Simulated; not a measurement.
Dy III, configuration [Kr] 4d10 4f10 5s1 5p6 5f1 (not the ground configuration). All-electron calculation, Dirac Kohn-Sham, PW91, spin-unpolarised, spherical densities, point nucleus; open shells fill j = l - 1/2 first. Program: a radial shooting solver on a logarithmic mesh with Libxc functionals.

Normalised radial functions P(r) = r R(r) (large component), r in bohr:

r	4d5/2	5s1/2	5f5/2
0.001228	0.0000	0.0548	0.0000
0.001441	0.0000	0.0621	0.0000
0.001691	0.0000	0.0701	0.0000
0.001984	0.0000	0.0788	0.0000
0.002328	0.0001	0.0884	0.0000
0.002732	0.0001	0.0986	0.0000
0.003206	0.0002	0.1093	0.0000
0.003762	0.0003	0.1204	0.0000
0.004415	0.0005	0.1314	0.0000
0.005181	0.0008	0.1421	0.0000
0.00608	0.0012	0.1516	0.0000
0.007135	0.0019	0.1592	0.0000
0.008373	0.0030	0.1639	0.0000
0.009905	0.0048	0.1643	0.0000
0.01162	0.0074	0.1588	0.0000
0.01364	0.0113	0.1459	0.0000
0.01601	0.0173	0.1241	0.0000
0.01878	0.0262	0.0921	0.0000
0.02204	0.0393	0.0492	0.0001
0.02587	0.0582	-0.0040	0.0001
0.03036	0.0851	-0.0655	0.0002
0.03562	0.1225	-0.1305	0.0004
0.04181	0.1732	-0.1919	0.0007
0.04906	0.2397	-0.2394	0.0012
0.05757	0.3233	-0.2612	0.0020
0.06756	0.4235	-0.2453	0.0032
0.07928	0.5355	-0.1833	0.0052
0.09304	0.6492	-0.0749	0.0081
0.1092	0.7474	0.0678	0.0124
0.1281	0.8060	0.2181	0.0185
0.1504	0.7965	0.3364	0.0267
0.1764	0.6913	0.3788	0.0374
0.2071	0.4726	0.3126	0.0503
0.243	0.1429	0.1335	0.0650
0.2852	-0.2673	-0.1216	0.0804
0.3346	-0.6998	-0.3770	0.0948
0.3927	-1.0794	-0.5389	0.1063
0.4608	-1.3338	-0.5307	0.1126
0.5408	-1.4186	-0.3281	0.1123
0.6346	-1.3339	0.0250	0.1046
0.7447	-1.1216	0.4330	0.0897
0.874	-0.8464	0.7860	0.0683
1.026	-0.5726	0.9998	0.0407
1.204	-0.3452	1.0408	0.0075
1.412	-0.1835	0.9285	-0.0317
1.671	-0.0812	0.7090	-0.0797
1.961	-0.0317	0.4761	-0.1320
2.301	-0.0103	0.2765	-0.1907
2.7	-0.0027	0.1374	-0.2547
3.169	-0.0005	0.0574	-0.3207
3.718	-0.0001	0.0196	-0.3822
4.364	0.0000	0.0054	-0.4360
5.121	0.0000	0.0011	-0.4609
6.009	0.0000	0.0002	-0.4414
7.052	0.0000	0.0000	-0.3694
8.275	0.0000	0.0000	-0.2669
9.711	0.0000	0.0000	-0.1692
11.4	0.0000	0.0000	-0.0909
13.37	0.0000	0.0000	-0.0370
15.69	0.0000	0.0000	-0.0116
18.42	0.0000	0.0000	-0.0028

4d5/2: eigenvalue -173.78 eV, 1 radial node at r = 0.258 bohr, <r> = 0.615 bohr, 90 % of the charge inside 0.925 bohr. 5s1/2: eigenvalue -72.186 eV, 4 radial nodes at r = 0.0256, 0.102, 0.265, 0.628 bohr, <r> = 1.28 bohr, 90 % of the charge inside 1.85 bohr. 5f5/2: eigenvalue -6.259 eV, 1 radial node at r = 1.24 bohr, <r> = 5.72 bohr, 90 % of the charge inside 8.35 bohr.

Timing: the calculation behind this took 0.18 s on one thread (processor not recorded).
